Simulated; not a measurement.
Reactions of C2H8O3SSi, SMILES `CCS[Si](O)(O)O`.

Gas-phase electronic energies from the program, PBE0-D4/def2-TZVP geometries. CCSD(T)/CBS is the MP2 limit (def2-TZVPP, def2-QZVPP) plus CCSD(T) − MP2 in def2-TZVPP, frozen cores. This one scheme is used for every species, atoms too. DFT in def2-TZVPP. Open shells (•) are unrestricted, without spin–orbit coupling. Spin–orbit coupling would lower the free atoms: a little for C, O, S, Si. Elements past krypton have def2 core potentials. Bonds to Sn, Te are less sure, by a few kJ/mol each and by 10 to 20 or more in all where they break to atoms, as the def2 sets lack core-valence functions. Each species was taken in one conformer, which may not be the lowest.

```
                                                                       reaction  CCSD(T)/CBS(def2) (eV)
              `CCS[Si](O)(O)O` + `C=CS[SiH3]` → `C=CS[Si](O)(O)O` + `CCS[SiH3]`                    0.04
                               `CCS[Si](O)(O)O` → 2 C• + 8 H• + 3 O• + S• + Si•                   62.01
                `CCS[Si](O)(O)O` + `FCS[SiH3]` → `O[Si](O)(O)CF` + `CCSS[SiH3]`                       ?
                  `CCS[Si](O)(O)O` + `O[SiH2]F` → `O[Si](O)(O)O[SiH2]F` + `CCS`                       ?
                                `CCS[Si](O)(O)O` + H–F → `O[Si](O)(O)F` + `CCS`                   -0.94
                              `CCS[Si](O)(O)O` + `CF` → `O[Si](O)(O)CF` + `CCS`                    0.84
              `CCS[Si](O)(O)O` + `FCc1ccccc1` → `O[Si](O)(O)F` + `CCSCc1ccccc1`                   -1.50
                           `CCS[Si](O)(O)O` + H₂Te → `O[Si](O)(O)[TeH]` + `CCS`                    0.10
              `CCS[Si](O)(O)O` + `C[SiH](O)F` → `O[SiH](F)[Si](O)(O)O` + `CCSC`                    1.50
`CCS[Si](O)(O)O` + `O[SiH2][CH2][SnH3]` → `O[SiH2]C[Si](O)(O)O` + `CC[S][SnH3]`                       ?
```

Problem. Fill in the missing values. (An estimate is asked.)

Solution. The program gave: `CCS[Si](O)(O)O` + `FCS[SiH3]` → `O[Si](O)(O)CF` + `CCSS[SiH3]`: +0.58 eV; `CCS[Si](O)(O)O` + `O[SiH2]F` → `O[Si](O)(O)O[SiH2]F` + `CCS`: -0.73 eV; `CCS[Si](O)(O)O` + `O[SiH2][CH2][SnH3]` → `O[SiH2]C[Si](O)(O)O` + `CC[S][SnH3]`: -0.29 eV.

Largest T1 diagnostic: 0.012, for `O[SiH](F)[Si](O)(O)O`.

Wall-clock times of runs on species here (2 to 22 atoms): PBE0-D4/def2-TZVPP single point (23 runs), 0.15 to 20 s each on 2 to 5 threads, plus one NVIDIA H100 GPU for 6 of the runs; MP2/def2-QZVPP single point (19 runs), 4.6 s to 2.1 min each on 2 to 5 threads, plus one NVIDIA H100 GPU for 7 of the runs; CCSD(T)/def2-TZVPP single point (23 runs), 0.25 s to 7 min each on 2 to 5 threads, plus one NVIDIA H100 GPU for 9 of the runs; PBE0-D4/def2-TZVP vibrational analysis (13 runs), 1.2 s to 10 min each on 2 to 4 threads. They ran on various AMD EPYC, Arm Neoverse and Intel Xeon processors (where recorded). Some hosts and some GPUs were shared, and the program was a development build.
